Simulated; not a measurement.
All-electron atom: Bk in [Rn] 5f9 7s1 7d1 (not the ground configuration). Method: Dirac Kohn-Sham, LDA (Slater exchange, Perdew-Wang correlation), spin-unpolarised, spherical densities, finite nucleus; open shells fill j = l - 1/2 first; Fermi nuclear charge, rms radius 5.82 fm (estimated from 0.836 A^(1/3) + 0.57 fm); computed with a radial shooting solver on a logarithmic mesh with Libxc functionals.

Normalised radial functions P(r) = r R(r) (large component), r in bohr:

```
   r/bohr * 6s1/2, o 7d5/2 (the largest magnitude, 1.03, reaches the edge; | marks zero, & curves that meet)
0.0007405                             o *
 0.001053                             o *
 0.001509                             o  *
 0.002146                             o  *
 0.003076                             o  *
 0.004373                             o   *
 0.006268                             o  *
 0.008913                             o  *
  0.01278                             o*
  0.01817                           * o
  0.02604                        *    o
  0.03702                        *    o
  0.05307                           * |o
  0.07546                             |o   *
   0.1082                             |o     *
   0.1538                            *o
   0.2204                   *        o|
   0.3134                           *o|
   0.4492                             |o            *
   0.6388                             | o    *
   0.9156          *                  o
    1.302  *                        o |
    1.866              *           o  |
    2.653                         *o  |
    3.803                            &|
    5.407                             *  o
    7.751                             *      o
    11.02                             *        o
     15.8                             *     o
    22.46                             * o
    32.19                             &
```

6s1/2: eigenvalue -58.030 eV, 5 radial nodes at r = 0.0140, 0.0582, 0.150, 0.328, 0.704 bohr, <r> = 1.33 bohr, 90 % of the charge inside 1.90 bohr. 7d5/2 (empty): eigenvalue -0.692 eV, 4 radial nodes at r = 0.147, 0.386, 0.977, 4.15 bohr, <r> = 12.1 bohr, 90 % of the charge inside 17.4 bohr.

Cost: the run behind this took 0.24 s (wall time) on one thread (processor not recorded).
